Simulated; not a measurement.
Nd III, 58 electrons, occupied as [Kr] 4d10 4f4 5s1.5 5p6 6s0.5 (fractional occupations, a model configuration).

Method: scalar-relativistic Kohn-Sham, TASK exchange with Perdew-Wang LDA correlation, spin-polarised, spherical densities, finite nucleus; open shells are filled with parallel spins first (spin-orbit coupling, left out, can overturn this in heavy ions); meta-GGA in the generalised Kohn-Sham scheme; Fermi nuclear charge, rms radius 4.9123 fm; computed with a radial shooting solver on a logarithmic mesh with Libxc functionals.

Energy parts (hartree):
| part | energy |
|---|---|
| total | -9621.5715 |
| kinetic | 10238.4155 |
| electron-nucleus | -23336.3869 |
| Hartree | 3696.7669 |
| exchange-correlation | -220.3671 |

Orbitals (lengths in bohr, moments of r in powers of bohr; <r^-3> diverges for s and p1/2):
| orbital | occ. | eigenvalue (hartree) | <r^4> | <r^-3> | <r> |
|---|---|---|---|---|---|
| 1s up | 1 | -1598.102 | 1.532e-06 | - | 0.02365 |
| 1s down | 1 | -1598.099 | 1.532e-06 | - | 0.02365 |
| 2s up | 1 | -259.9421 | 0.0002500 | - | 0.1011 |
| 2s down | 1 | -259.9415 | 0.0002499 | - | 0.1011 |
| 2p up | 3 | -232.3948 | 0.0001841 | 9011 | 0.08886 |
| 2p down | 3 | -232.3938 | 0.0001841 | 9011 | 0.08886 |
| 3s up | 1 | -57.17887 | 0.009983 | - | 0.2665 |
| 3s down | 1 | -57.11666 | 0.009952 | - | 0.2663 |
| 3p up | 3 | -48.45660 | 0.01043 | 1844 | 0.2646 |
| 3p down | 3 | -48.39375 | 0.01039 | 1848 | 0.2644 |
| 3d up | 5 | -36.31647 | 0.008544 | 250.5 | 0.2419 |
| 3d down | 5 | -36.26685 | 0.008493 | 251.1 | 0.2416 |
| 4s up | 1 | -12.04572 | 0.2571 | - | 0.6096 |
| 4s down | 1 | -11.88394 | 0.2563 | - | 0.6093 |
| 4p up | 3 | -9.16844 | 0.3382 | 399.7 | 0.6455 |
| 4p down | 3 | -9.00295 | 0.3367 | 400.0 | 0.6448 |
| 4d up | 5 | -5.05091 | 0.5634 | 44.79 | 0.7097 |
| 4d down | 5 | -4.87515 | 0.5626 | 44.93 | 0.7084 |
| 5s up | 1 | -2.20793 | 8.384 | - | 1.458 |
| 5s down | 0.5 | -2.06861 | 9.311 | - | 1.493 |
| 5p up | 3 | -1.46819 | 14.99 | 60.19 | 1.666 |
| 5p down | 3 | -1.36014 | 16.59 | 54.67 | 1.713 |
| 4f up | 4 | -0.67266 | 5.023 | 5.191 | 1.019 |
| 6s up | 0.5 | -0.50227 | 374.5 | - | 3.814 |

The highest occupied level is 6s up at -13.667 eV. The spin density at the nucleus is 120.8 e/bohr^3 (1s 0.8, 2s 0.0, 3s -9.2, 4s 0.3, 5s 114.3, 6s 14.7). Summed over all electrons, <r^2> = 47.48 bohr^2, which gives a Langevin (diamagnetic) susceptibility term of -37.6 x 10^-6 cm^3/mol. The density falls to 0.001 e/bohr^3 at r = 4.02 bohr. The electron density at the nucleus is 4.735e+05 e/bohr^3 (large components only). Spin moment in Bohr magnetons: 5.

Empty levels of this run are not shown, since the potential may be unsettled where no density lies.

The run behind this took 0.38 s on one thread (processor not recorded).
